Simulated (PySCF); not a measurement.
What builds the third ionisation energy along the 6p block

All values are computed (PySCF 2.14, energy differences of UHF-based or UKS calculations, no spin-orbit coupling). Each column adds one step, in eV (sums use unrounded values): valence MP2, valence CCSD, valence triples, then the next inner shell at CCSD(T) (Pb 5s 5p 5d, Bi 5s 5p 5d, Po 5s 5p 5d, At 5s 5p 5d, Rn 5s 5p 5d). References (NIST) marked * lie between the lowest fine-structure levels; the others compare directly ((s) semi-empirical, (t) theoretical).

```csv
element,UHF,+ MP2,+ CCSD,+ (T),+ inner shell,sum,reference
"Pb [Xe] 4f14 5d10 6s2 → [Xe] 4f14 5d10 6s1 (x2c-TZVPPall, spin-free X2C)",29.828,0.550,0.186,0.000,1.094,31.657,31.937
"Bi [Xe] 4f14 5d10 6s2 6p1 → [Xe] 4f14 5d10 6s2 (x2c-TZVPPall, spin-free X2C)",23.094,0.185,0.051,0.009,0.154,23.493,25.571 *
"Po [Xe] 4f14 5d10 6s2 6p2 → [Xe] 4f14 5d10 6s2 6p1 (x2c-TZVPPall, spin-free X2C)",25.652,0.267,0.036,0.012,0.126,26.094,27.3 ± 0.7 (s) *
"At [Xe] 4f14 5d10 6s2 6p3 → [Xe] 4f14 5d10 6s2 6p2 (x2c-TZVPPall, spin-free X2C)",28.268,0.353,0.010,0.016,0.105,28.752,26.58 ± 0.05 (s) *
"Rn [Xe] 4f14 5d10 6s2 6p4 → [Xe] 4f14 5d10 6s2 6p3 (x2c-TZVPPall, spin-free X2C)",27.557,0.610,0.131,0.019,0.110,28.427,29.4 ± 1 (s) *
```

What remains against the references is mostly basis incompleteness and, for starred values, spin-orbit coupling.

These are valence bases, so the inner-shell step is incomplete.
